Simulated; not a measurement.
Neutral moscovium, 115 electrons, occupied as [Rn] 5f14 6d10 7s2 7p3 (a chosen configuration; the ground configuration is not known). Calculated with a radial shooting solver on a logarithmic mesh with Libxc functionals: non-relativistic Kohn-Sham, LB94 model potential, spin-polarised, spherical densities, point nucleus; open shells are filled with parallel spins first (spin-orbit coupling, left out, can overturn this in heavy ions); relativity is left out, which matters for an element this heavy.

Unscreened Slater integrals over Kohn-Sham orbitals (cm^-1). They are taken over the spin-up orbitals.

| integral | value |
|---|---|
| F0(7p,7p) | 60354 |
| F2(7p,7p) | 32537 |
| F0(7p,7s) | 66135 |
| G1(7p,7s) | 43048 |
| F0(7p,6d) | 75206 |
| F2(7p,6d) | 22407 |
| G1(7p,6d) | 6631.8 |
| G3(7p,6d) | 6030.7 |
| F0(7p,6p) | 76586 |
| F2(7p,6p) | 18057 |
| G0(7p,6p) | 2644.2 |
| G2(7p,6p) | 3720.7 |
| F0(7s,7s) | 74491 |
| F0(7s,6d) | 89858 |
| G2(7s,6d) | 12757 |
| F0(7s,6p) | 92226 |
| G1(7s,6p) | 5863.8 |
| F0(6d,6d) | 140410 |
| F2(6d,6d) | 75887 |
| F4(6d,6d) | 51609 |
| F0(6d,6p) | 152740 |
| F2(6d,6p) | 80684 |
| G1(6d,6p) | 99299 |
| G3(6d,6p) | 62815 |
| F0(6p,6p) | 169990 |
| F2(6p,6p) | 93382 |

Derived for the open shells (J is the average intra-shell exchange parameter used in DFT+U). 7p: J = F2/5 = 6507 cm^-1.

Timing: the run behind this took 3.9 s (wall time) on one thread (processor not recorded).
